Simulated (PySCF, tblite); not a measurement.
Computed geometry: GFN2-xTB, gas phase. One conformer each, none proved a minimum here. Atom numbers follow the mapped SMILES.

Question: Order the C–O distances, shortest first.
A. O1–C2 in `[O:1]=[CH:2][C@:3]12[CH2:4][C@@H:5]3[C@H:6]([CH2:7]1)[C@H:8]23` with O1–C2–C3–C4 -116°
B. C5–O6 in `[CH3:1]/[C:2]([Cl:3])=[CH:4]/[C:5](=[O:6])[Cl:7]` with C2–C4–C5–O6 0°
C. C8–O9 in `[CH3:1][n:2]1[c:3]([F:4])[cH:5][cH:6][c:7]1[CH:8]=[O:9]` with C6–C7–C8–O9 180°

Answer: B (1.189 Å), A (1.201 Å), C (1.212 Å).

- 1.189 Å: drawn double, acyl halide carbon to carbonyl oxygen
- 1.201 Å: drawn double, aldehyde oxygen to aldehyde carbon
- 1.212 Å: drawn double, aldehyde carbon to aldehyde oxygen

Question: Rank these C–C bonds from shortest to longest.
A. C3–C5 in `[CH3:1][n:2]1[c:3]([F:4])[cH:5][cH:6][c:7]1[CH:8]=[O:9]` with C6–C7–C8–O9 180°
B. C3–C4 in `[CH:1]#[C:2][C@@H:3]1[CH2:4][CH2:5][Si@@:6]([Cl:7])([O:8][SiH3:9])[CH2:10]1` with C5–Si6–O8–Si9 -83°, C2–C3–C4–C5 -69°, C3–C4–C5–Si6 -37°, C4–C5–Si6–Cl7 133°, C5–Si6–C10–C3 15°
C. C2–C3 in `[O:1]=[CH:2][C:3]#[C:4][CH:5]1[CH2:6][CH2:7][CH2:8]1` with C4–C5–C6–C7 -129°, C5–C6–C7–C8 11°, C6–C7–C8–C5 -11°, C4–C5–C8–C7 129°
D. C1–C2 in `[CH3:1]/[C:2]([Cl:3])=[CH:4]/[C:5](=[O:6])[Cl:7]` with C2–C4–C5–O6 0°

Answer: A (1.377 Å), C (1.423 Å), D (1.487 Å), B (1.537 Å).

- 1.377 Å: aromatic, aromatic C–F carbon to aromatic CH carbon, in a 5-membered ring
- 1.423 Å: drawn single, aldehyde carbon to alkyne carbon
- 1.487 Å: drawn single, allylic carbon to vinylic C–Cl carbon
- 1.537 Å: drawn single, propargylic carbon to ring CH2 carbon, in a 5-membered ring

Question: Order these C–C–C angles, narrowest first.
A. C4–C3–C7 in `[O:1]=[CH:2][C@:3]12[CH2:4][C@@H:5]3[C@H:6]([CH2:7]1)[C@H:8]23` with O1–C2–C3–C4 -116°
B. C1–C2–C4 in `[CH3:1]/[C:2]([Cl:3])=[CH:4]/[C:5](=[O:6])[Cl:7]` with C2–C4–C5–O6 0°
C. C6–C7–C8 in `[CH3:1][n:2]1[c:3]([F:4])[cH:5][cH:6][c:7]1[CH:8]=[O:9]` with C6–C7–C8–O9 180°
D. C5–C11–C10 in `[O:1]=[C:2]1[CH2:3][CH2:4][c:5]2[c:6]([Cl:7])[cH:8][cH:9][cH:10][c:11]21`
E. C1–C2–C3 in `[CH:1]#[C:2][C@@H:3]1[CH2:4][CH2:5][Si@@:6]([Cl:7])([O:8][SiH3:9])[CH2:10]1` with C5–Si6–O8–Si9 -83°, C2–C3–C4–C5 -69°, C3–C4–C5–Si6 -37°, C4–C5–Si6–Cl7 133°, C5–Si6–C10–C3 15°

Answer: A (101.9°), D (121.7°), B (123.6°), C (128.1°), E (179.1°).
